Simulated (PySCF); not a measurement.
Compound: In(NH2Me)Cl3, CH5Cl3InN.
Structure used (PBE0-D3(BJ)/def2-SVP), in Å, numbered top down from 1:
```
atom  x, y, z in Å
In1   -0.1408   -0.4367   -1.6682
N2    -0.2427   -0.4555    0.6155
C3     0.3637    0.7387    1.2157
H4     0.2100   -1.3096    0.9459
H5    -1.2289   -0.5381    0.8698
H6     0.3007    0.7331    2.3142
H7     1.4173    0.7900    0.9092
H8    -0.1489    1.6273    0.8228
Cl9    2.1967   -0.3476   -1.9035
Cl10  -1.3339    1.5527   -2.0286
Cl11  -1.2952   -2.4397   -2.0619
```

Level of theory: TDDFT wB97X-D/def2-SVPD, vertical, gas phase, core orbitals frozen in the response, def2 core potentials past Kr in PySCF 2.14.0, density-fitted response routines. Spin–orbit coupling is left out.

Kohn–Sham orbitals with the atoms that hold most of them (Löwdin shares over 4%, at most four atoms; ? is withheld):

| orbital | ε (eV) | atoms |
| --- | --- | --- |
| HOMO-3 | -10.84 | Cl10 52%, Cl9 24%, Cl11 16%, In1 6% |
| HOMO-2 | -10.76 | Cl11 40%, Cl9 28%, Cl10 25%, In1 7% |
| HOMO-1 | -10.74 | Cl9 38%, Cl11 30%, Cl10 25%, In1 7% |
| HOMO | -10.64 | Cl10 48%, Cl11 31%, Cl9 20% |
| LUMO | -0.32 | ? |
| LUMO+1 | 1.21 | In1 34%, H4 11%, H5 11%, C3 9% |
| LUMO+2 | 1.99 | In1 46%, Cl9 11%, Cl10 11%, Cl11 11% |

**Question.** Which atoms hold the LUMO, and with what shares?

**Answer.** In1 (bonded to 3 Cl and N) 39%; Cl9 (bonded to In) 18%; Cl11 (bonded to In) 18%; Cl10 (bonded to In) 17%. By element: chlorine 53%, indium 39%.

**Question.** The HOMO–LUMO gap is 10.32 eV. Where does the response calculation put the lowest singlet, and from which orbitals?

**Answer.** S1 is at 5.79 eV (f = 0.0001), 4.53 eV below the gap, made of HOMO→LUMO (92%). 

Next come S2 at 5.97 eV (f 0.0016), HOMO-3→LUMO (81%), HOMO-1→LUMO (12%); S3 at 5.97 eV (f 0.0035), HOMO-4→LUMO (75%), HOMO-2→LUMO (14%); S4 at 6.01 eV (f 0.087), HOMO-1→LUMO (75%), HOMO-3→LUMO (13%); S5 at 6.04 eV (f 0.087), HOMO-2→LUMO (74%), HOMO-4→LUMO (13%).

Orbitals of the list HOMO-3 to LUMO+2 that lie within 0.01 eV of each other are written together with a slash and their weights summed (≥ marks a lower bound); for degenerate orbitals outside that list single weights are arbitrary.

Löwdin shares depend on the basis, the more so with diffuse functions.

Time and hardware: the TDDFT wB97X-D/def2-SVPD run behind this (11 atoms in its input) needed 4.1 min on one thread of Arm Neoverse V1, with a peak memory of 1.1 GiB. The host was shared, so the time is rough.
